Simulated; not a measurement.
**Ligand exchange: C3H9ClSi + GeH(CH3)3 → C3H10Si + Ge(CH3)3Cl**

Gas-phase species: C3H9ClSi `CC(C)[SiH2]Cl`, singlet; GeH(CH3)3, singlet; C3H10Si `CC(C)[SiH3]`, singlet; Ge(CH3)3Cl, singlet. The partners trade Cl for H: Si–Cl and Ge–H bonds give way to Si–H and Ge–Cl.

Shapes, held fixed at every level: PBE0-D4/def2-TZVP. Flexible molecules stand in one conformer, not always the lowest. Programs: an electronic-structure code. The zero-point and thermal change to 298 K, harmonic and unscaled (PBE0-D4/def2-TZVP), is -0.4 kJ/mol.

```csv
level,kind,ΔH(298 K) (kJ/mol),less CCSD(T)/def2-TZVPP
SPW92/def2-TZVPP,LDA,+7.8,+5.2
PBE-D4/def2-TZVPP,GGA,+3.5,+0.9
r2SCAN-D4/def2-TZVPP,meta-GGA,+4.0,+1.4
B3LYP-D4/def2-TZVPP,global hybrid,+1.8,-0.8
PBE0-D4/def2-TZVPP,global hybrid,+3.8,+1.2
wB97M-V/def2-TZVPP,range-separated hybrid,+4.9,+2.3
B2PLYP/def2-TZVPP,double hybrid,+2.7,+0.1
CCSD(T)/def2-TZVPP,coupled cluster or CI,+2.6,0.0
```

The highest level, CCSD(T)/def2-TZVPP, gives ΔH(298 K) = +2.6 kJ/mol; the levels span +1.8 to +7.8. That is about zero within the method's error. The column of differences is taken from that level and isn't an error. No measured value is set beside it here. Relativity is left out for Ge. Outer-core shells of Ge are correlated, in sets that cover them unevenly.

Time and hardware: 36 timed runs behind this (inputs of 14 atoms) needed 1.1 s to 8.4 min of wall time each (median 4.2 s), on 2 to 4 threads of various AMD EPYC and Intel Xeon processors (where recorded), plus one NVIDIA H100 GPU for 9 of the runs. Some hosts and some GPUs were shared, so the times are rough. The program was a development build.
